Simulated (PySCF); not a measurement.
C4H6S2Si: core ionisation energies

Species: C4H6S2Si.
Z-matrix (Å and degrees, PBE0-D3(BJ)/def2-SVP geometry), rows numbered from 1:
```
Si
S   1  2.1520
C   2  1.7601  1  103.86
C   3  1.3758  2  124.43  1  -176.68
C   4  1.4220  3  112.56  2  -179.76
C   5  1.3684  4  113.02  3    -0.06
S   6  1.7200  5  111.35  4     0.19
H   1  1.4917  2  111.52  3    60.93
H   1  1.4919  2  111.56  3   -61.77
H   1  1.4893  2  102.62  3   179.69
H   4  1.0906  3  122.92  2     0.32
H   5  1.0911  4  123.81  3  -179.97
H   6  1.0890  5  128.73  4  -179.84
```

Method used: delta-SCF UKS SCAN, pcX-2 on the ionised atom, pcseg-1 elsewhere, spin-free X2C in PySCF. Vertical ΔSCF values, vacuum level as zero.

Q: Give the core binding energies atom by atom.

A: 
| atom(s) | environment | level | binding energy (eV) | 2p1/2 (eV) | above the level's lowest (eV) | count |
| --- | --- | --- | --- | --- | --- | --- |
| Si1 | SiH3 silicon | Si 2p3/2 | 107.30 | 107.92 | 0.00 | 1 |
| Si1 | SiH3 silicon | Si 1s | 1847.11 | – | 0.00 | 1 |
| S2 | sulfur bonded to C and Si | S 1s | 2477.07 | – | 0.00 | 1 |
| C3 | substituted aromatic carbon | C 1s | 291.27 | – | +1.18 | 1 |
| C4 | aromatic CH carbon | C 1s | 290.09 | – | 0.00 | 1 |
| C5 | aromatic CH carbon | C 1s | 290.34 | – | +0.25 | 1 |
| C6 | aromatic CH next to a ring sulfur | C 1s | 290.43 | – | +0.34 | 1 |
| S7 | thiophene-type sulfur | S 1s | 2477.87 | – | +0.80 | 1 |

Lowest listed C 1s: C4, bonded to 2 C (aromatic in the SMILES) and H. Highest, 1.18 eV above it: C3, bonded to S (aromatic in the SMILES), S and C (aromatic in the SMILES). Summing the Pauling electronegativity differences to the bonded atoms, each weighted by its formal bond order, gives -0.35 for the lowest site and +0.08 for the highest; no listed site has a larger sum than the highest.

The listed S 1s values span 0.80 eV, from S2 (bonded to C and Si) to S7 (bonded to 2 C (aromatic in the SMILES)). Summing the Pauling electronegativity differences to the bonded atoms, each weighted by its formal bond order, gives -0.71 for the lowest site and -0.09 for the highest.

Q: Which photon wavelength matches the Si 1s of Si1 threshold?

A: λ = hc/E = 12398.42 eV Å / 1847.11 eV = 6.712 Å.

Q: What is the C 1s shift of C6 against C3?

A: 290.43 − 291.27 = -0.84 eV, or -81 kJ/mol.

Not every level is listed. 2p3/2 and 2p1/2 are the ΔSCF energy of one spin-free 2p hole plus the eigenvalues of a spin–orbit and ligand-field matrix of the shell. 2p1/2 minus 2p3/2 (ligand field included): Si 0.62 eV. Geometry: PBE0-D3(BJ)/def2-SVP, one conformer, isolated molecule.

Timing: the PySCF run behind this (13 atoms in its input) took 78 s of wall time on one thread (processor not recorded).
